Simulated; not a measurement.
Total energies of C$_{6}$H$_{10}$Cl$_{2}$Ge (`C=C[CH2][Ge]([Cl])([Cl])[CH2]C=C`).

```xyz
19

C    -2.955   -0.592    1.014
C    -2.055    0.052    0.282
C    -1.342   -0.521   -0.890
Ge    0.419   -1.192   -0.360
Cl    0.131   -3.035    0.723
Cl    1.524   -1.680   -2.147
C     1.527   -0.004    0.731
C     1.558    1.363    0.146
C     2.519    1.832   -0.640
H    -3.422   -0.123    1.872
H    -3.255   -1.608    0.781
H    -1.783    1.069    0.560
H    -1.168    0.219   -1.674
H    -1.874   -1.370   -1.323
H     1.099   -0.017    1.736
H     2.518   -0.461    0.768
H     0.704    2.000    0.368
H     2.469    2.832   -1.053
H     3.387    1.233   -0.896
```

The species carries charge 0 and has multiplicity 1. Correlated methods include outer-core shells of Ge, which these sets cover unevenly. Scalar relativity is left out up to krypton. All single points use the PBE0-D4/def2-TZVP geometry. It is one conformer, not always the lowest. Basis def2-TZVPP.

RPA on PBE orbitals: Hartree–Fock energy of these orbitals -3227.47334 Eh, correlation -2.63247 Eh (frozen core).

| functional | energy without D4 (Eh) | D4 term (kJ/mol) |
| --- | --- | --- |
| LDA (SPW92) | -3223.90415 | – |
| PBE | -3231.22375 | -58.9 |
| revPBE | -3231.83543 | -158.1 |
| BLYP | -3232.16172 | -123.4 |
| r2SCAN | -3232.03001 | -16.3 |
| B97M-V | -3231.63070 | – |
| PBE0 | -3231.38764 | -51.4 |
| B3LYP | -3232.32374 | -93.7 |
| r2SCANh | -3232.01029 | -17.5 |
| r2SCAN0 | -3231.98303 | -19.3 |
| HSE06 (plane-wave form) | -3231.35877 | -48.4 |
| BHLYP | -3232.07176 | -74.9 |
| CAM-B3LYP | -3232.24916 | -53.1 |
| LC-ωPBE | -3231.55327 | – |
| ωB97X-V | -3231.85301 | – |
| ωB97M-V | -3231.96817 | – |
| B2PLYP | -3231.39663 | – |
| PBE-QIDH | -3230.86380 | – |

B3LYP takes the VWN-RPA correlation (the form of Gaussian; ORCA's B3LYP/G). HSE06 is the plane-wave form, built on full-range PBE exchange. The double hybrids freeze the cores in their second-order part.

LC-ωPBE has ω = 0.4 bohr⁻¹.

Wall-clock times of runs on this molecule (19 atoms): PBE0-D4/def2-TZVPP single point, 2.7 s; LC-wPBE/def2-TZVPP single point, 3.9 s; B97M-V/def2-TZVPP single point, 4.1 s; wB97X-V/def2-TZVPP single point, 4.7 s; wB97M-V/def2-TZVPP single point, 9.5 s; PBE0-D4/def2-TZVP relaxation, 30 s. They ran on one NVIDIA H100 GPU, with 4 threads of AMD EPYC 7R13. The hosts and some GPUs were shared, and the program was a development build.
